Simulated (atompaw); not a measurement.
# PBE PAW (atompaw) dataset for polonium (Po), scalar-relativistic all-electron reference.

| Item | Value |
| --- | --- |
| Element | polonium |
| Generator | atompaw 4.2.0.5 |
| Type | PAW |
| Functional | PBE |
| Relativity | scalar-relativistic |
| Frozen core | [Xe] 4f14 5d10 |
| Valence charge | 6 |
| Reference configuration | 6s1.75 6p4.25 |
| Partial waves | 6s (bound): rc 1.65 bohr; 6s channel at -0.15 Ry: rc 1.65 bohr; 6p (bound): rc 2.80 bohr; 6p channel at 0.05 Ry: rc 2.80 bohr |
| Local potential | bessel scheme, radius 2.05 bohr |
| Core correction | smooth core density matched at 1.40 bohr |
| Augmentation charge | besselshape compensation charge, radius 2.15 bohr; PAW radius 2.80 bohr; waves and projectors: custom polynom2 7 10 vanderbiltortho |

All-electron outer shells of the reference configuration (PBE, scalar-relativistic, ld1.x):

| shell | level (eV) | outermost node (bohr) | outermost maximum (bohr) |
| --- | --- | --- | --- |
| 5p | -106.62 | 0.47 | 0.83 |
| 5d | -33.63 | 0.50 | 0.99 |
| 6s | -17.16 | 0.96 | 1.79 |
| 6p | -5.79 | 1.11 | 2.30 |

(1) Estimate the cutoffs (Ry, on a coarse ladder) from which the occupation-weighted sum of valence levels, in a spherical-Bessel basis at the reference potential, stays within 10 and 1 mRy of its value at 400 Ry.

(2) Does the potential have ghost states?

(3) Is the overlap operator S = 1 + Σ q|β⟩⟨β| positive definite (Bessel basis up to 400 Ry)?

## Answers

(1) 18 Ry and 30 Ry.

(2) No extra level below or beside the all-electron valence levels (s, p, d, f tested).

(3) Yes: its lowest eigenvalue is 0.18 (s channel).

Cost: the atompaw run behind this took 8.7 s on one thread (processor not recorded).
